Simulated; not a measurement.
Task: Species: Fr46+. Configuration: [Kr] 4d5 (the NIST ground configuration). Calculated with a radial shooting solver on a logarithmic mesh with Libxc functionals: scalar-relativistic Kohn-Sham, LDA (Slater exchange, VWN5 correlation), spin-polarised, spherical densities, finite nucleus; open shells are filled with parallel spins first (spin-orbit coupling, left out, can overturn this in heavy ions); Fermi nuclear charge, rms radius 5.6951 fm. Some entries of the table are withheld. Estimate them.

| orbital | occ. | eigenvalue (hartree) | <r^2> (bohr^2) |
|---|---|---|---|
| 1s up | 1 | -3801.919 | 0.0003060 |
| 1s down | 1 | -3801.907 | 0.0003060 |
| 2s up | 1 | -762.5392 | 0.004602 |
| 2s down | 1 | -762.2915 | 0.004601 |
| 2p up | 3 | -657.7878 | 0.004003 |
| 2p down | 3 | -657.5729 | 0.004003 |
| 3s up | 1 | -247.5937 | 0.02898 |
| 3s down | 1 | -247.4238 | 0.02895 |
| 3p up | 3 | -217.9156 | 0.03027 |
| 3p down | 3 | -217.7337 | 0.03022 |
| 3d up | 5 | (1) | 0.02490 |
| 3d down | 5 | (2) | 0.02487 |
| 4s up | 1 | -111.5816 | 0.1175 |
| 4s down | 1 | -111.0125 | 0.1176 |
| 4p up | 3 | (3) | 0.1286 |
| 4p down | 3 | (4) | 0.1288 |
| 4d up | 5 | -89.94851 | 0.1287 |
| 4d down | 0 | -89.38699 | 0.1290 |

Result: 
(1) 3d up eigenvalue (hartree): -190.4802
(2) 3d down eigenvalue (hartree): -190.2513
(3) 4p up eigenvalue (hartree): -100.7700
(4) 4p down eigenvalue (hartree): -100.2111

The run behind this took 0.18 s of wall time on one thread (processor not recorded).
